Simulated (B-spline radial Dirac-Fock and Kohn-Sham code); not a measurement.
Auger decay of the 2p1/2 hole in Th⁴⁺

System: Th⁴⁺, configuration 1s2 2s2 2p6 3s2 3p6 3d10 4s2 4p6 4d10 4f14 5s2 5p6 5d10 6s2 6p6, inside a Watson sphere of charge -4 and radius 2.4 Å (a model of the Madelung potential; inside it an electron's potential energy is raised by 24.0 eV).

Method: independent-particle rates on relativistic LDA orbitals of the hole state (multipoles up to L = 3, Coulomb Auger matrix elements, transition energies from Dirac-Fock). Computed with a radial B-spline solver. Kinetic energies are configuration averages from the vacuum level; the two-hole energies are estimated from single-hole states.

| transition | kinetic energy (eV) | width (meV) | share (%) |
| --- | --- | --- | --- |
| L2-L3N2 | 2136.0 | 241 | 6.1 |
| L2-L3N4 | 2599.6 | 275 | 7.0 |
| L2-L3N5 | 2640.1 | 68.7 | 1.7 |
| L2-M1M2 | 9560.8 | 134 | 3.4 |
| L2-M2M2 | 9893.3 | 131 | 3.3 |
| L2-M2M3 | 10692.3 | 335 | 8.5 |
| L2-M2M4 | 11253.3 | 155 | 3.9 |
| L2-M2M5 | 11402.4 | 231 | 5.9 |
| L2-M3M4 | 12034.0 | 187 | 4.7 |
| L2-M4M4 | 12584.3 | 137 | 3.5 |
| L2-M4M5 | 12742.8 | 560 | 14.2 |
| L2-M2N2 | 13607.5 | 55.9 | 1.4 |
| L2-M2N3 | 13812.7 | 83.6 | 2.1 |
| L2-M3N2 | 14389.4 | 56.5 | 1.4 |
| L2-M4N5 | 15449.7 | 123 | 3.1 |
| L2-M5N4 | 15569.7 | 90.1 | 2.3 |

The listed channels hold 73 % of the non-radiative rate. Summed by principal shells, of 3.94 eV in all: LMM 49.6 %, LMN 21.3 %, LLN 17.6 %, LMO 4.1 %, LLO 3.4 %, LNN 2.2 %.
